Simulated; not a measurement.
Values are calculated unless marked as measured or tabulated.
All-electron atom: Md LXXXIV in [Ne] 3s1.5 3p6 4p0.5 (fractional occupations, a model configuration). Code: a radial shooting solver on a logarithmic mesh with Libxc functionals. Model: Dirac Kohn-Sham, Wu-Cohen GGA, spin-unpolarised, spherical densities, finite nucleus; open shells fill j = l - 1/2 first; Fermi nuclear charge, rms radius 5.89 fm (estimated from 0.836 A^(1/3) + 0.57 fm).

Unscreened Slater integrals over Kohn-Sham orbitals (eV). Large and small components are both included. Empty in this configuration: 3d3/2.

F0(4p1/2,4p1/2): 109.65
F0(4p1/2,3p3/2): 131.87
G2(4p1/2,3p3/2): 15.510
F0(4p1/2,3p1/2): 136.88
G0(4p1/2,3p1/2): 14.128
F0(4p1/2,3s1/2): 134.00
G1(4p1/2,3s1/2): 11.964
F0(4p1/2,3d3/2): 136.46
G1(4p1/2,3d3/2): 14.025
F0(3p3/2,3p3/2): 189.48
F2(3p3/2,3p3/2): 92.949
F0(3p3/2,3p1/2): 202.36
G2(3p3/2,3p1/2): 89.516
F0(3p3/2,3s1/2): 195.45
G1(3p3/2,3s1/2): 123.76
F0(3p3/2,3d3/2): 202.16
F2(3p3/2,3d3/2): 93.230
G1(3p3/2,3d3/2): 91.393
G3(3p3/2,3d3/2): 62.305
F0(3p1/2,3p1/2): 219.94
F0(3p1/2,3s1/2): 210.26
G1(3p1/2,3s1/2): 125.59
F0(3p1/2,3d3/2): 219.44
G1(3p1/2,3d3/2): 120.34
F0(3s1/2,3s1/2): 202.79
F0(3s1/2,3d3/2): 210.33
G2(3s1/2,3d3/2): 83.350
F0(3d3/2,3d3/2): 224.64
F2(3d3/2,3d3/2): 114.92

The run behind this took 0.09 s of wall time on one thread (processor not recorded).
